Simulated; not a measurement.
**Molecular dynamics of AlClFH$_{2}$N**

Input:

```yaml
crystal:
  periodic: [false, false, false]
  atoms:
    - { symbol: Al, position_ang: [-0.072611, 0.023634, -0.00389] }
    - { symbol: Cl, position_ang: [-0.002455, -0.378329, 2.064343] }
    - { symbol: F, position_ang: [1.35649, 0.376713, -0.790262] }
    - { symbol: "N", position_ang: [-1.580874, -0.002413, -0.90458] }
    - { symbol: H, position_ang: [-2.477609, -0.201204, -0.504291] }
    - { symbol: H, position_ang: [-1.66554, 0.181599, -1.886321] }
basis:
  gaussian: { orbitals: cc-pVDZ }
hamiltonian:
  xc: hf
md:
  timestep: 2.5
  n_steps: 40
  ensemble: nvt_langevin
  temperature: 1500.0
  initial_velocities: maxwell_boltzmann
  seed: 961600
  friction: 0.001
```

Command:

```bash
$ dft run input.yaml --threads 1 --pin off --max-ram 2048MiB --backend cpu --events-out ev --progress --plain --runs-dir out
```

It starts from a relaxed structure.

Output, in part (one step line in 2, the closing report, with atoms numbered from 0):

```
md step     0: t =     0.00 fs  T =  1250.0 K  F+E_penalty+E_count = -23311.15481632 eV  E_kin = 0.969450 eV  (35 SCF iters)
md step     2: t =     5.00 fs  T =  1383.1 K  F+E_penalty+E_count = -23309.65396624 eV  E_kin = 1.072692 eV  (36 SCF iters)
md step     4: t =    10.00 fs  T =  1278.3 K  F+E_penalty+E_count = -23310.03448278 eV  E_kin = 0.991384 eV  (42 SCF iters)
md step     6: t =    15.00 fs  T =  5356.9 K  F+E_penalty+E_count = -23306.08047502 eV  E_kin = 4.154580 eV  (44 SCF iters)
md step     8: t =    20.00 fs  T = 17248.7 K  F+E_penalty+E_count = -23300.22383488 eV  E_kin = 13.377377 eV  (76 SCF iters)
md step    10: t =    25.00 fs  T = 404166.3 K  F+E_penalty+E_count = -23289.44724259 eV  E_kin = 313.455193 eV  (131 SCF iters)
md step    12: t =    30.00 fs  T = 403032.0 K  F+E_penalty+E_count = -23291.79299537 eV  E_kin = 312.575467 eV  (70 SCF iters)
md step    14: t =    35.00 fs  T = 399418.4 K  F+E_penalty+E_count = -23290.49588744 eV  E_kin = 309.772911 eV  (69 SCF iters)
md step    16: t =    40.00 fs  T = 391803.2 K  F+E_penalty+E_count = -23287.02121195 eV  E_kin = 303.866858 eV  (84 SCF iters)
md step    18: t =    45.00 fs  T = 387152.1 K  F+E_penalty+E_count = -23286.63409643 eV  E_kin = 300.259678 eV  (79 SCF iters)
md step    20: t =    50.00 fs  T = 381192.9 K  F+E_penalty+E_count = -23286.21998393 eV  E_kin = 295.637967 eV  (136 SCF iters)
md step    22: t =    55.00 fs  T = 375714.1 K  F+E_penalty+E_count = -23285.31192678 eV  E_kin = 291.388796 eV  (141 SCF iters)
md step    24: t =    60.00 fs  T = 370665.4 K  F+E_penalty+E_count = -23284.47994697 eV  E_kin = 287.473271 eV  (154 SCF iters)
md step    26: t =    65.00 fs  T = 365186.5 K  F+E_penalty+E_count = -23283.86222602 eV  E_kin = 283.224004 eV  (163 SCF iters)
md step    28: t =    70.00 fs  T = 360678.4 K  F+E_penalty+E_count = -23283.34930274 eV  E_kin = 279.727768 eV  (179 SCF iters)
md step    30: t =    75.00 fs  T = 356593.9 K  F+E_penalty+E_count = -23282.90967599 eV  E_kin = 276.559991 eV  (225 SCF iters)
md step    32: t =    80.00 fs  T = 353494.5 K  F+E_penalty+E_count = -23282.59527458 eV  E_kin = 274.156195 eV  (122 SCF iters)
md step    34: t =    85.00 fs  T = 349927.8 K  F+E_penalty+E_count = -23282.43430629 eV  E_kin = 271.390012 eV  (288 SCF iters)
md step    36: t =    90.00 fs  T = 345893.6 K  F+E_penalty+E_count = -23282.33474689 eV  E_kin = 268.261250 eV  (212 SCF iters)
md step    38: t =    95.00 fs  T = 343221.7 K  F+E_penalty+E_count = -23282.17787857 eV  E_kin = 266.189021 eV  (209 SCF iters)
md step    40: t =   100.00 fs  T = 339752.6 K  F+E_penalty+E_count = -23281.98769755 eV  E_kin = 263.498508 eV  (914 SCF iters)
Total energy: -23281.98769755 eV, -855.5972667868 hartree
Atom 0 at     3.275194     0.135011     1.093276 Å, force     0.343342     0.985072     2.521353 eV/Å
Atom 1 at    -0.128005    -0.139476     3.429348 Å, force     0.354423    -0.013244    -0.276257 eV/Å
Atom 2 at     2.832045    -0.497341    -0.318876 Å, force    -0.689769    -1.044420    -2.321432 eV/Å
Atom 3 at     1.568801    -5.475205    -3.425233 Å, force    -0.008086     0.072533     0.076101 eV/Å
Atom 4 at  -156.197653    83.867540   -11.813567 Å, force     0.000193    -0.000127    -0.000027 eV/Å
Atom 5 at   -10.729428   -12.275652   -33.866936 Å, force    -0.000103     0.000186     0.000262 eV/Å
Dipole moment:    -3.251914     0.746146    -2.745130 e Å
```

All steps were run. The temperature shot up to 400000 K, far beyond the bath's, so the integration failed: the time step of 2.5 fs is too long for the fastest motions that this run met, and the later frames carry no physical meaning.

Parted: Al1–Cl2 2.11 → 4.14 Å, Al1–N4 1.76 → 7.40 Å, N4–H5 1.00 → 181.50 Å, N4–H6 1.00 → 33.53 Å. It ends as AlF + Cl + H + H + N. Pairs count as bonded within 1.25 times the sum of covalent radii (0.12 Å more for H–H).

Last frame:

```xyz
6
Properties=species:S:1:pos:R:3
Al 3.275 0.135 1.093
Cl -0.128 -0.140 3.429
F 2.832 -0.497 -0.319
N 1.569 -5.475 -3.425
H -156.198 83.868 -11.814
H -10.729 -12.276 -33.867
```

Run time: 67 s on 1 thread of Arm Neoverse V2 (shared host), peak memory 0.16 GiB.
